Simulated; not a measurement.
Saddle point of C2H7FSn, singlet (CH₃FSn ([CH3][Sn][F]) + CH₄ → C₂H₆Sn ([CH3][Sn][CH3]) + HF; bonds formed: Sn1–C5, F2–H3; bonds broken: Sn1–F2, H3–C5), PBE0-D4/def2-TZVP structure:

Sn1  (1.237, -0.301, -0.799)
F2  (-0.355, -1.936, -0.613)
H3  (-0.765, -0.923, -0.786)
C4  (1.170, 0.010, 1.361)
C5  (-0.987, 0.506, -1.067)
H6  (1.221, 1.081, 1.579)
H7  (0.245, -0.389, 1.782)
H8  (2.022, -0.472, 1.846)
H9  (-1.898, 0.338, -0.476)
H10  (-0.629, 1.480, -0.711)
H11  (-1.260, 0.605, -2.117)
(Å)

Energies are electronic, without zero-point energy. Barriers and step energies count from the start structure reached by relaxing down the imaginary mode; all methods use the PBE0-D4 structures, on which another method's saddle can fall below an end. Computed with an electronic-structure code (basis: def2-TZVPP, with def2-QZVPP for the basis limit); correlated methods freeze the cores. Filled d shells of the heavier atoms are correlated. Core potentials replace the inner electrons of the atoms past krypton. The def2 sets are not built for correlating such inner shells, so the correlated values are less sure here. B3LYP uses VWN-RPA correlation. Extrapolation: Hartree–Fock as exp(−7.88 √X), correlation as X^−2.97.

```json
{"method": "SPW92", "barrier (kJ/mol)": "96.0", "step energy (kJ/mol)": "106.6"}
{"method": "PBE-D4", "barrier (kJ/mol)": "132.5", "step energy (kJ/mol)": "125.3"}
{"method": "BLYP-D4", "barrier (kJ/mol)": "?", "step energy (kJ/mol)": "139.5"}
{"method": "r2SCAN-D4", "barrier (kJ/mol)": "141.7", "step energy (kJ/mol)": "130.4"}
{"method": "B97M-V", "barrier (kJ/mol)": "?", "step energy (kJ/mol)": "142.3"}
{"method": "PBE0-D4", "barrier (kJ/mol)": "142.1", "step energy (kJ/mol)": "121.9"}
{"method": "B3LYP-D4", "barrier (kJ/mol)": "160.2", "step energy (kJ/mol)": "136.2"}
{"method": "r2SCAN0-D4", "barrier (kJ/mol)": "147.7", "step energy (kJ/mol)": "125.3"}
{"method": "BHLYP-D4", "barrier (kJ/mol)": "174.2", "step energy (kJ/mol)": "135.7"}
{"method": "CAM-B3LYP-D4", "barrier (kJ/mol)": "160.8", "step energy (kJ/mol)": "136.8"}
{"method": "wB97X-V", "barrier (kJ/mol)": "158.9", "step energy (kJ/mol)": "133.0"}
{"method": "wB97M-V", "barrier (kJ/mol)": "153.1", "step energy (kJ/mol)": "126.0"}
{"method": "B2PLYP", "barrier (kJ/mol)": "160.4", "step energy (kJ/mol)": "133.5"}
{"method": "PBE-QIDH", "barrier (kJ/mol)": "148.3", "step energy (kJ/mol)": "119.4"}
{"method": "RPA on PBE", "barrier (kJ/mol)": "155.0", "step energy (kJ/mol)": "121.4"}
{"method": "HF", "barrier (kJ/mol)": "216.4", "step energy (kJ/mol)": "147.1"}
{"method": "MP2", "barrier (kJ/mol)": "?", "step energy (kJ/mol)": "116.8"}
{"method": "CCSD", "barrier (kJ/mol)": "164.4", "step energy (kJ/mol)": "121.6"}
{"method": "CCSD(T)", "barrier (kJ/mol)": "154.9", "step energy (kJ/mol)": "118.6"}
```

Fill in the withheld barriers. (Judge from chemistry; the value comes from the calculation.)

By the calculation: BLYP-D4 154.8; MP2 147.4; B97M-V 165.4 kJ/mol. Each is the energy of the saddle less that of the start structure, by the same method.

For comparison, the barrier by CCSD(T) at an estimated basis limit (MP2 extrapolated from triple and quadruple zeta, plus CCSD(T) − MP2 in triple zeta) is 156.7 kJ/mol.

T1 diagnostic: at most 0.014. The start structure is not quite a true minimum (one mode of 28i cm⁻¹).

Labels in which every atom is bracketed show which atoms are joined, not bond orders.

For scale, one of the runs: CCSD(T)/def2-TZVPP, 241 basis functions, launched by `dft run in.yaml --threads 8 --pin off --events-out ev --progress --plain --max-ram 19148MiB`. Time: 23 s of wall clock on 8 CPU threads of an Intel Xeon 6975P-C; the host was shared. Peak host memory: 5.7 GiB.
